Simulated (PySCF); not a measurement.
ClLi, triplet, at a GFN2-xTB geometry (such geometries of metal compounds can be far from the true shape) (a higher spin typed on purpose: for a closed-shell molecule this is an excited state); PBE/def2-SVP, COSMO(toluene) run with PySCF.

Input for PySCF:
```python
from pyscf import gto, scf, dft, solvent

mol = gto.Mole()
mol.atom = '''
    Li   -0.000000   -0.000000   -2.119923
    Cl    0.000000    0.000000    0.374104
'''
mol.basis = 'def2-svp'
mol.charge = 0
mol.spin = 2
mol.verbose = 3
mol.build()

mf = dft.UKS(mol)
mf.xc = 'pbe'
mf = mf.PCM()
mf.with_solvent.method = 'COSMO'
mf.with_solvent.eps = 2.3741
mf.kernel()
```

What the program printed (banner, timings and long lists left out):

```
WARN: PCM is an experimental feature. It is still in testing.
Features and APIs may be changed in the future.

converged SCF energy = -467.256087375978  <S^2> = 2.0016699  2S+1 = 3.001113
```
